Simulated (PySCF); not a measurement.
# Bh(76+): ionisation energy

Bh(76+) [Ar] 3d10 4s2 4p1 [4p1/2^1, M_J = 1/2] → Bh(77+) [Ar] 3d10 4s2, as a difference of total energies. All numbers are calculated (PySCF 2.14, the two-component X2C-1e Hamiltonian, in an uncontracted even-tempered set (15 s from 17 bohr⁻², ratio 2.8; 14 p from 22 bohr⁻², ratio 2.8; 8 d from 39 bohr⁻², ratio 2.8; 4 f from 86 bohr⁻², ratio 3)). Correlated levels: [Ne] frozen; the 60 highest virtual spinors dropped. "Screened" scales the spin-orbit matrix elements by Boettger's factors to mimic the two-electron term; Breit and QED terms are absent.

| method | ionisation energy (eV) |
| --- | --- |
| GHF (spin-free) | 6190.6 |
| GMP2 (spin-free) | 6191.5 |
| GHF (screened spin-orbit) | 6739.0 |
| GMP2 (screened spin-orbit) | 6739.5 |

Breit and QED terms and the two-electron picture change are absent.

The spin-free rows lack the spin-orbit shift.

For comparison: 6760 ± 110 eV (theoretical estimate listed by NIST; NIST Atomic Spectra Database, ionization energies).
